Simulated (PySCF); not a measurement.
PySCF job for C3H3BrF2, SMILES F[C@@H]1[C@H](F)[C@H]1Br, PBE/def2-TZVP. The structure is a stationary point at PBE0-D3(BJ)/def2-SVP. The structure was generated by enumeration; whether it is a known compound was not checked.

```python
import numpy as np
from pyscf import gto, scf, dft, lo
from pyscf.data import radii
from pyscf.prop.polarizability import rks as pol

mol = gto.M(
    atom='''
    F    -2.19920406    0.20303805    1.38521632
    C    -1.20201802   -0.43795434    0.74910949
    C    -1.20201802   -0.43795433   -0.74910949
    F    -2.19920406    0.20303805   -1.38521632
    C    -0.21867591    0.40263657    0.00000000
    Br    1.64200589    0.01082949    0.00000000
    H    -0.85341019   -1.33388642    1.27456241
    H    -0.85341019   -1.33388642   -1.27456242
    H    -0.44144087    1.47368838    0.00000000
    ''',
    basis='def2-TZVP',
    charge=0,
    spin=0,
    symmetry=True,
    max_memory=1600,
    verbose=4,
)
mf = dft.RKS(mol, xc='pbe').density_fit(auxbasis='def2-universal-jkfit')
mf.grids.level = 3
mf.conv_tol = 1e-10
mf.max_cycle = 100
mf.kernel()
mf.analyze()

# [left out here: the lines that compute and print the populations, bond orders and multipoles]
```

Output:

```
PySCF version 2.14.0

[INPUT] verbose = 4
[INPUT] num. atoms = 9
[INPUT] num. electrons = 74
[INPUT] charge = 0
[INPUT] spin (= nelec alpha-beta = 2S) = 0
[INPUT] symmetry True subgroup None
[INPUT] Mole.unit = angstrom
[INPUT] Symbol           X                Y                Z      unit          X                Y                Z       unit  Magmom
[INPUT]  1 F     -2.199204060000   0.203038050000   1.385216320000 AA   -4.155893365432   0.383686307366   2.617679468078 Bohr   0.0
[INPUT]  2 C     -1.202018020000  -0.437954340000   0.749109490000 AA   -2.271484854592  -0.827613757665   1.415611773413 Bohr   0.0
[INPUT]  3 C     -1.202018020000  -0.437954330000  -0.749109490000 AA   -2.271484854592  -0.827613738767  -1.415611773413 Bohr   0.0
[INPUT]  4 F     -2.199204060000   0.203038050000  -1.385216320000 AA   -4.155893365432   0.383686307366  -2.617679468078 Bohr   0.0
[INPUT]  5 C     -0.218675910000   0.402636570000   0.000000000000 AA   -0.413237579940   0.760872845034   0.000000000000 Bohr   0.0
[INPUT]  6 Br     1.642005890000   0.010829490000   0.000000000000 AA    3.102941427023   0.020464770169   0.000000000000 Bohr   0.0
[INPUT]  7 H     -0.853410190000  -1.333886420000   1.274562410000 AA   -1.612711531013  -2.520680015077   2.408573883566 Bohr   0.0
[INPUT]  8 H     -0.853410190000  -1.333886420000  -1.274562420000 AA   -1.612711531013  -2.520680015077  -2.408573902463 Bohr   0.0
[INPUT]  9 H     -0.441440870000   1.473688380000   0.000000000000 AA   -0.834202344490   2.784867431154   0.000000000000 Bohr   0.0

nuclear repulsion = 406.032256042088
point group symmetry = Cs
symmetry origin: [ 3.06442099e-09 -2.55368381e-10 -2.55368399e-10]
symmetry axis x: [ 1.00000000e+00 -4.21027956e-10  5.46433437e-11]
symmetry axis y: [-4.21027956e-10 -1.00000000e+00 -9.09022730e-10]
symmetry axis z: [-5.46433441e-11 -9.09022742e-10  1.00000000e+00]
num. orbitals of irrep A' = 126
num. orbitals of irrep A" = 95
number of shells = 83
number of NR pGTOs = 357
number of NR cGTOs = 221
basis = def2-TZVP
ecp = {}


[settings echo left out]
init E= -2889.0292995206
HOMO (A") = -0.276194744324677  LUMO (A') = -0.0813858205259024  gap/eV = 5.30102
cycle= 1 E= -2889.25919329734  delta_E= -0.23  |g|= 0.689  |ddm|= 2.66
HOMO (A') = -0.206882726921655  LUMO (A') = -0.0494183256510539  gap/eV = 4.28482
cycle= 2 E= -2889.11992409717  delta_E= 0.139  |g|= 1.18  |ddm|= 1.88
HOMO (A") = -0.236010055320534  LUMO (A') = -0.0534757206980458  gap/eV = 4.96701
cycle= 3 E= -2889.31163056665  delta_E= -0.192  |g|= 0.197  |ddm|= 1.48
HOMO (A") = -0.245730610718233  LUMO (A') = -0.0628816647889678  gap/eV = 4.97557
cycle= 4 E= -2889.31707852998  delta_E= -0.00545  |g|= 0.0516  |ddm|= 0.168
HOMO (A") = -0.244718021754117  LUMO (A') = -0.0599148949979167  gap/eV = 5.02875
cycle= 5 E= -2889.31754652763  delta_E= -0.000468  |g|= 0.0227  |ddm|= 0.0581
HOMO (A") = -0.244852403200987  LUMO (A') = -0.0605066885717562  gap/eV = 5.01630
cycle= 6 E= -2889.31768339434  delta_E= -0.000137  |g|= 0.00417  |ddm|= 0.0234
HOMO (A") = -0.244818548818024  LUMO (A') = -0.0604757965661449  gap/eV = 5.01622
cycle= 7 E= -2889.31768731275  delta_E= -3.92e-06  |g|= 0.00119  |ddm|= 0.00517
HOMO (A") = -0.244843280386945  LUMO (A') = -0.0605096192261243  gap/eV = 5.01597
cycle= 8 E= -2889.31768766871  delta_E= -3.56e-07  |g|= 0.000269  |ddm|= 0.00157
HOMO (A") = -0.24482494139739  LUMO (A') = -0.0604938807731585  gap/eV = 5.01590
cycle= 9 E= -2889.31768768572  delta_E= -1.7e-08  |g|= 4.87e-05  |ddm|= 0.000381
HOMO (A") = -0.24482826124045  LUMO (A') = -0.0604967248070309  gap/eV = 5.01592
cycle= 10 E= -2889.3176876862  delta_E= -4.81e-10  |g|= 9.51e-06  |ddm|= 6.18e-05
HOMO (A") = -0.244827767617664  LUMO (A') = -0.06049619364574  gap/eV = 5.01592
cycle= 11 E= -2889.31768768622  delta_E= -1.96e-11  |g|= 5.36e-06  |ddm|= 1.47e-05
HOMO (A") = -0.244828109117165  LUMO (A') = -0.0604965249724998  gap/eV = 5.01592
Extra cycle  E= -2889.31768768621  delta_E= 1.18e-11  |g|= 7.85e-06  |ddm|= 1.37e-05
converged SCF energy = -2889.31768768621
**** SCF Summaries ****
Total Energy =                       -2889.317687686207591
Nuclear Repulsion Energy =             406.032256042088136
One-electron Energy =                -4824.421706302163329
Two-electron Energy =                 1529.071762573867545
Two-electron Coulomb Energy =         1657.997014847274386
DFT Exchange-Correlation Energy =     -128.925252273406841
HOMO-LUMO gap [eV] =                     5.015917891838599
Wave-function symmetry = A'
occupancy for each irrep:     A'   A"
                              24   13
**** MO energy ****
MO #1 (A' #1), energy= -481.023412306853 occ= 2
MO #2 (A' #2), energy= -61.8281501209987 occ= 2
MO #3 (A' #3), energy= -55.7427295186857 occ= 2
MO #4 (A' #4), energy= -55.7383678452975 occ= 2
MO #5 (A" #1), energy= -55.7383093592688 occ= 2
MO #6 (A" #2), energy= -24.2761873456464 occ= 2
MO #7 (A' #5), energy= -24.2761727070729 occ= 2
[...]
pop of  1 C 3dyz          0.00229
pop of  1 C 3dz^2         0.00423
pop of  1 C 3dxz          0.00191
pop of  1 C 3dx2-y2       0.00255
pop of  1 C 4dxy          0.00023
pop of  1 C 4dyz          0.00040
pop of  1 C 4dz^2         0.00016
pop of  1 C 4dxz          0.00047
pop of  1 C 4dx2-y2       0.00031
pop of  1 C 4f-3          0.00032
pop of  1 C 4f-2          0.00074
pop of  1 C 4f-1          0.00025
pop of  1 C 4f+0          0.00049
pop of  1 C 4f+1          0.00042
pop of  1 C 4f+2          0.00042
pop of  1 C 4f+3          0.00033
pop of  2 C 1s            1.99986
pop of  2 C 2s            0.94310
pop of  2 C 3s            0.00566
pop of  2 C 4s            0.00091
pop of  2 C 5s            0.00014
pop of  2 C 2px           0.88975
pop of  2 C 2py           1.02080
pop of  2 C 2pz           0.94335
pop of  2 C 3px           0.00730
pop of  2 C 3py           0.00583
pop of  2 C 3pz           0.00763
pop of  2 C 4px           0.00042
pop of  2 C 4py           0.00055
pop of  2 C 4pz           0.00046
pop of  2 C 3dxy          0.00292
pop of  2 C 3dyz          0.00229
pop of  2 C 3dz^2         0.00423
pop of  2 C 3dxz          0.00191
pop of  2 C 3dx2-y2       0.00255
pop of  2 C 4dxy          0.00023
pop of  2 C 4dyz          0.00040
pop of  2 C 4dz^2         0.00016
pop of  2 C 4dxz          0.00047
pop of  2 C 4dx2-y2       0.00031
pop of  2 C 4f-3          0.00032
pop of  2 C 4f-2          0.00074
pop of  2 C 4f-1          0.00025
pop of  2 C 4f+0          0.00049
pop of  2 C 4f+1          0.00042
pop of  2 C 4f+2          0.00042
pop of  2 C 4f+3          0.00033
pop of  3 F 1s            1.99995
pop of  3 F 2s            1.83252
pop of  3 F 3s            0.00447
pop of  3 F 4s            0.00057
pop of  3 F 5s            0.00002
pop of  3 F 2px           1.70440
pop of  3 F 2py           1.84883
pop of  3 F 2pz           1.85126
pop of  3 F 3px           0.00211
pop of  3 F 3py           0.00308
pop of  3 F 3pz           0.00332
pop of  3 F 4px           0.00009
pop of  3 F 4py           0.00010
pop of  3 F 4pz           0.00010
pop of  3 F 3dxy          0.00190
pop of  3 F 3dyz          0.00094
pop of  3 F 3dz^2         0.00080
pop of  3 F 3dxz          0.00198
pop of  3 F 3dx2-y2       0.00122
pop of  3 F 4dxy          0.00022
pop of  3 F 4dyz          0.00009
pop of  3 F 4dz^2         0.00008
pop of  3 F 4dxz          0.00023
pop of  3 F 4dx2-y2       0.00011
pop of  3 F 4f-3          0.00007
pop of  3 F 4f-2          0.00010
pop of  3 F 4f-1          0.00002
pop of  3 F 4f+0          0.00004
pop of  3 F 4f+1          0.00004
pop of  3 F 4f+2          0.00005
pop of  3 F 4f+3          0.00004
pop of  4 C 1s            1.99986
pop of  4 C 2s            1.03010
pop of  4 C 3s            0.00331
pop of  4 C 4s            0.00173
pop of  4 C 5s            0.00014
pop of  4 C 2px           0.86211
pop of  4 C 2py           1.08213
pop of  4 C 2pz           1.16811
pop of  4 C 3px           0.00456
pop of  4 C 3py           0.00400
pop of  4 C 3pz           0.00211
pop of  4 C 4px           0.00131
pop of  4 C 4py           0.00061
pop of  4 C 4pz           0.00030
pop of  4 C 3dxy          0.00475
pop of  4 C 3dyz          0.00092
pop of  4 C 3dz^2         0.00216
pop of  4 C 3dxz          0.00172
pop of  4 C 3dx2-y2       0.00108
pop of  4 C 4dxy          0.00025
pop of  4 C 4dyz          0.00016
pop of  4 C 4dz^2         0.00021
pop of  4 C 4dxz          0.00046
pop of  4 C 4dx2-y2       0.00050
pop of  4 C 4f-3          0.00101
pop of  4 C 4f-2          0.00004
pop of  4 C 4f-1          0.00056
pop of  4 C 4f+0          0.00025
pop of  4 C 4f+1          0.00049
pop of  4 C 4f+2          0.00010
pop of  4 C 4f+3          0.00072
pop of  5 Br 1s           1.99997
pop of  5 Br 2s           1.99923
pop of  5 Br 3s           1.99785
pop of  5 Br 4s           1.91969
pop of  5 Br 5s           0.00270
pop of  5 Br 6s           0.00184
pop of  5 Br 2px          1.99998
pop of  5 Br 2py          1.99998
pop of  5 Br 2pz          1.99998
pop of  5 Br 3px          1.99959
pop of  5 Br 3py          1.99975
pop of  5 Br 3pz          1.99976
pop of  5 Br 4px          1.19308
pop of  5 Br 4py          1.93732
pop of  5 Br 4pz          1.97111
pop of  5 Br 5px          0.00398
pop of  5 Br 5py          0.00245
pop of  5 Br 5pz          0.00204
pop of  5 Br 6px          0.00047
pop of  5 Br 6py          0.00018
pop of  5 Br 6pz          0.00018
pop of  5 Br 3dxy         1.99986
pop of  5 Br 3dyz         1.99989
pop of  5 Br 3dz^2        1.99988
pop of  5 Br 3dxz         1.99987
pop of  5 Br 3dx2-y2      1.99986
pop of  5 Br 4dxy         0.00217
pop of  5 Br 4dyz         0.00023
pop of  5 Br 4dz^2        0.00161
pop of  5 Br 4dxz         0.00286
pop of  5 Br 4dx2-y2      0.00404
pop of  5 Br 5dxy         0.00057
pop of  5 Br 5dyz         0.00003
pop of  5 Br 5dz^2        0.00004
pop of  5 Br 5dxz         0.00015
pop of  5 Br 5dx2-y2      0.00013
pop of  5 Br 6dxy         0.00002
pop of  5 Br 6dyz         0.00001
pop of  5 Br 6dz^2        0.00001
pop of  5 Br 6dxz         0.00002
pop of  5 Br 6dx2-y2      0.00002
pop of  5 Br 4f-3         0.00030
pop of  5 Br 4f-2         0.00004
pop of  5 Br 4f-1         0.00003
pop of  5 Br 4f+0         0.00012
pop of  5 Br 4f+1         0.00030
pop of  5 Br 4f+2         0.00016
pop of  5 Br 4f+3         0.00034
pop of  6 H 1s            0.85723
pop of  6 H 2s            0.00582
pop of  6 H 3s            0.00332
pop of  6 H 2px           0.00031
pop of  6 H 2py           0.00058
pop of  6 H 2pz           0.00056
pop of  7 H 1s            0.85723
pop of  7 H 2s            0.00582
pop of  7 H 3s            0.00332
pop of  7 H 2px           0.00031
pop of  7 H 2py           0.00058
pop of  7 H 2pz           0.00056
pop of  8 H 1s            0.82854
pop of  8 H 2s            0.00601
pop of  8 H 3s            0.00337
pop of  8 H 2px           0.00029
pop of  8 H 2py           0.00070
pop of  8 H 2pz           0.00013
 [note: PySCF takes these on meta-Lowdin orbitals]
 ** Mulliken atomic charges  **
charge of    0F =     -0.25873
charge of    1C =      0.15579
charge of    2C =      0.15579
charge of    3F =     -0.25873
charge of    4C =     -0.17574
charge of    5Br =     -0.04371
charge of    6H =      0.13218
charge of    7H =      0.13218
charge of    8H =      0.16095
Dipole moment(X, Y, Z, Debye):  0.50626, -0.95558, -0.00000
Mulliken charges [-0.1613  0.0577  0.0577 -0.1613 -0.0716 -0.0855  0.1061  0.1061  0.1523] spin [0. 0. 0. 0. 0. 0. 0. 0. 0.]
lowdin charges [ 0.1889 -0.3387 -0.3387  0.1889 -0.4449  0.3083  0.1395  0.1395  0.1573] spin [0. 0. 0. 0. 0. 0. 0. 0. 0.]
meta_lowdin charges [-0.2587  0.1558  0.1558 -0.2587 -0.1757 -0.0437  0.1322  0.1322  0.161 ] spin [0. 0. 0. 0. 0. 0. 0. 0. 0.]
IAO charges [-0.269   0.1373  0.1373 -0.269  -0.2476 -0.0044  0.1616  0.1616  0.1923] spin [0. 0. 0. 0. 0. 0. 0. 0. 0.]
bond order F1-C2: Mayer 1.111, Wiberg (Lowdin) 1.747
bond order F1-C3: Mayer -0.005, Wiberg (Lowdin) 0.100
bond order C2-C3: Mayer 0.925, Wiberg (Lowdin) 1.200
bond order C2-F4: Mayer -0.005, Wiberg (Lowdin) 0.100
bond order C3-F4: Mayer 1.111, Wiberg (Lowdin) 1.747
bond order F1-C5: Mayer -0.000, Wiberg (Lowdin) 0.106
bond order C2-C5: Mayer 0.950, Wiberg (Lowdin) 1.238
bond order C3-C5: Mayer 0.950, Wiberg (Lowdin) 1.238
bond order F4-C5: Mayer -0.000, Wiberg (Lowdin) 0.106
bond order C2-Br6: Mayer 0.054, Wiberg (Lowdin) 0.142
bond order C3-Br6: Mayer 0.054, Wiberg (Lowdin) 0.142
bond order C5-Br6: Mayer 1.013, Wiberg (Lowdin) 1.598
bond order C2-H7: Mayer 0.946, Wiberg (Lowdin) 0.842
bond order C3-H8: Mayer 0.946, Wiberg (Lowdin) 0.842
bond order C5-H9: Mayer 0.932, Wiberg (Lowdin) 0.819
dipole / D [ 0.5063 -0.9556 -0.    ] traceless quadrupole (Buckingham) / D A [[-6.3508  1.9489  0.    ]
 [ 1.9489  6.5445  0.    ]
 [ 0.      0.     -0.1937]]
ESP charges [-0.1314  0.0477  0.0477 -0.1314 -0.2928 -0.061   0.1335  0.1335  0.2541]
Isotropic polarizability 55.1585052734
Polarizability anisotropy 23.5669685241
```

Self-consistency was reached.

Cost: very roughly 60 core-seconds.
